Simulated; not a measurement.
Reactions of `CCCC(C)=O`.

Program: an electronic-structure code. Geometries: PBE0-D4/def2-TZVP. ΔE: electronic, gas phase. CCSD(T)/CBS adds triple-zeta CCSD(T) − MP2 to the extrapolated MP2 energy (def2 sets, frozen cores). This one scheme is used for every species. DFT in def2-TZVPP. B3LYP here is the variant with VWN-RPA as its local correlation; programs differ in this. For V outer-core shells are correlated without core-valence functions, which leaves a few kJ/mol of doubt a bond. Scalar relativity is left out up to krypton. One conformer a species, not always the lowest.

```tsv
reaction	CCSD(T)/CBS(def2) (kJ/mol)
`CCCC(C)=O` + `CNC` → `CCCC(=O)N(C)C` + CH₄	-70
`CCCC(C)=O` + `BB(C)O` → `BB(C)OC` + `CCCC=O`	77
`CCCC(C)=O` + CH₃OH → `CCCC(=O)OC` + CH₄	-68
`CCCC(C)=O` + `[NH]=[V]([NH2])([OH])[OH]` → `C[N]=[V]([NH2])([OH])[OH]` + `CCC(C)=O`	?
`CCCC(C)=O` → `OC1CCCC1`	?
`CCCC(C)=O` → `C=COC(C)C`	81
`CCCC(C)=O` + `C=C(C)C` → `CC(=O)CCC=C(C)C` + CH₄	-16
`CCCC(C)=O` + `C=C` → `C=CCCC` + `CC=O`	?
`CCCC(C)=O` → `CC(=O)C(C)C`	-3
`CCCC(C)=O` → `C1CCOCC1`	23
```

Question: Fill in the missing values. (An estimate is asked.)

Answer: Computed: `CCCC(C)=O` + `[NH]=[V]([NH2])([OH])[OH]` → `C[N]=[V]([NH2])([OH])[OH]` + `CCC(C)=O`: -4.2 kJ/mol; `CCCC(C)=O` → `OC1CCCC1`: +6.6 kJ/mol; `CCCC(C)=O` + `C=C` → `C=CCCC` + `CC=O`: +16.4 kJ/mol.

Largest T1 diagnostic: 0.030, for `[NH]=[V]([NH2])([OH])[OH]`, so its coupled-cluster energy is less sure.

Wall times of runs on species here: PBE0-D4/def2-TZVP vibrational analysis (11 runs), 1.7 s to 2.9 min each. They ran on 2 to 4 threads of various AMD EPYC, Arm Neoverse and Intel Xeon processors (where recorded), plus one NVIDIA H100 GPU for 2 of the runs. Some shared hosts and GPUs; development build.
